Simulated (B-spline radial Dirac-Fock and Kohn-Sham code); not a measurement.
## Electron-impact ionisation of As⁺

System: As⁺, configuration [Ar] 3d10 4s2 4p2.

Method: the relativistic binary-encounter-Bethe (RBEB) model with Dirac-Fock orbital kinetic energies; direct ionisation only. Computed with a radial B-spline solver. For shells bound by less than 100 eV the term U + B of the denominator is divided by n when n is 3 or more, and by 2 for n = 1, 2 in singly charged ions. Excitation-autoionisation and multiple ionisation are left out; it is a semi-empirical estimate, least reliable for totals near the maximum.

Orbital inputs (open shells are filled statistically over j, and the NIST value is set on the highest orbital of the configuration average):

```tsv
subshell	N	B (eV)	source of B	U (eV)
1s	2	11961.6	Dirac-Fock −ε	15024.9
2s	2	1583.0	Dirac-Fock −ε	2969.3
2p1/2	2	1409.2	Dirac-Fock −ε	2924.4
2p3/2	4	1372.2	Dirac-Fock −ε	2791.0
3s	2	235.4	Dirac-Fock −ε	678.8
3p1/2	2	175.2	Dirac-Fock −ε	620.3
3p3/2	4	169.9	Dirac-Fock −ε	595.6
3d3/2	4	66.90	Dirac-Fock −ε	468.1
3d5/2	6	66.10	Dirac-Fock −ε	462.0
4s	2	27.90	Dirac-Fock −ε	78.20
4p1/2	0.67	18.91	NIST ionisation energy + computed splitting	54.49
4p3/2	1.33	18.59	NIST ionisation energy	52.57
```

```csv
T (eV),total (b),K shell (b),L shell (b),M shell (b),N shell (b)
20,6.79e+06,–,–,–,6.79e+06
30,5.27e+07,–,–,–,5.27e+07
40,8.80e+07,–,–,–,8.80e+07
50,1.07e+08,–,–,–,1.07e+08
70,1.21e+08,–,–,1.12e+06,1.20e+08
100,1.28e+08,–,–,1.02e+07,1.18e+08
150,1.24e+08,–,–,1.91e+07,1.05e+08
200,1.16e+08,–,–,2.32e+07,9.28e+07
300,1.00e+08,–,–,2.61e+07,7.42e+07
500,7.85e+07,–,–,2.53e+07,5.33e+07
1000,5.18e+07,–,–,1.98e+07,3.20e+07
2000,3.20e+07,–,13300,1.35e+07,1.85e+07
3000,2.36e+07,–,28700,1.03e+07,1.33e+07
5000,1.58e+07,–,39800,7.15e+06,8.65e+06
10000,9.06e+06,–,40400,4.20e+06,4.82e+06
15000,6.51e+06,35.9,36000,3.05e+06,3.42e+06
20000,5.15e+06,85.1,32000,2.43e+06,2.69e+06
30000,3.71e+06,138,26200,1.76e+06,1.93e+06
50000,2.49e+06,169,19700,1.19e+06,1.28e+06
100000,1.51e+06,166,13200,727000,774000
200000,1.00e+06,145,9330,483000,509000
300000,833000,136,7980,403000,422000
1e+06,641000,131,6580,312000,322000
```

On this grid the total peaks at 100 eV with 1.28 × 10⁻¹⁶ cm², about 5.4 times the lowest threshold.
